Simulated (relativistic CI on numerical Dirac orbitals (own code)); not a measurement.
**Th3+: resonant inelastic scattering at the M4,5 edge**

Computed with this model: Dirac-Coulomb-Breit CI, orbitals from a KLI potential per configuration, model QED (radiative potential, 1s self-energy scaled to tabulated hydrogen-like ionisation energies), valence Slater integrals scaled by 0.8, Kramers-Heisenberg scattering through one core-hole configuration in a parametric crystal field; configurations [Rn] 5f → [Ar] 3d9 4s2 4p6 4d10 4f14 5s2 5p6 5d10 5f2 6s2 6p6; 80 K; core-hole width 3 eV; summed over polarisations. Incident energies are the highest absorption maxima for each field (at most a few, so the weaker spin-orbit partner edge can be absent), on the computed scale of the free ion. Intensities are in per cent of the strongest line above 0.02 eV; levels within 1 cm⁻¹ are merged; final levels count from the ground level, the first row holds all elastic scattering, lines under 0.4 are left out and each table stops after 24 rows. The scale of the Slater integrals is a model choice and moves the terms in proportion.

Field parameters in Wybourne normalisation; cubic f-shell fields have B⁴₄ = √(5/14) B⁴₀ and B⁶₄ = −√(7/2) B⁶₀. The field is a parameter set, without covalency.

S is read from ⟨S²⟩ = S(S + 1).

D4h, B20 = -3080, B40 = -2660, B44 = 890, B60 = 800, B64 = 1840 cm⁻¹:

| Final level (eV) | Degeneracy | Irrep | S | 3333.7 eV | 3490.9 eV |
| --- | --- | --- | --- | --- | --- |
| 0.000 | 2 | Γ6 | 0.50 | 3455.8 | 1053.4 |
| 0.119 | 2 | Γ7 | 0.50 | 72.3 | 100.0 |
| 0.212 | 2 | Γ7 | 0.50 | 27.7 | 22.7 |
| 0.471 | 2 | Γ6 | 0.50 | 9.9 | 4.6 |
| 0.544 | 2 | Γ7 | 0.50 | 8.1 | 2.5 |
| 0.700 | 2 | Γ7 | 0.50 | 9.5 | 2.9 |

D3h, B20 = 70, B40 = 460, B60 = -1230, B66 = 1100 cm⁻¹:

```tsv
Final level (eV)	Degeneracy	S	3333.7 eV	3490.8 eV
0.000	2	0.50	36065.4	11065.0
0.005	2	0.50	415.4	495.5
0.015	2	0.50	602.5	745.5
0.456	2	0.50	70.1	32.6
0.486	2	0.50	100.0	20.6
0.500	2	0.50	59.2	19.1
0.502	2	0.50	79.9	27.5
```

Oh, B40 = -7310, B60 = 260 cm⁻¹:

```tsv
Final level (eV)	Degeneracy	Irrep	S	3333.7 eV	3490.9 eV
0.000	4	Γ8	0.50	4050.5	1274.7
0.234	2	Γ7	0.50	69.7	100.0
0.421	2	Γ6	0.50	8.9	3.5
0.565	4	Γ8	0.50	17.0	8.9
0.836	2	Γ7	0.50	22.3	8.0
```

For the first field the strongest loss at the lowest incident energy is the level at 0.12 eV (S = 0.50, against 0.50 in the thermal ground state).
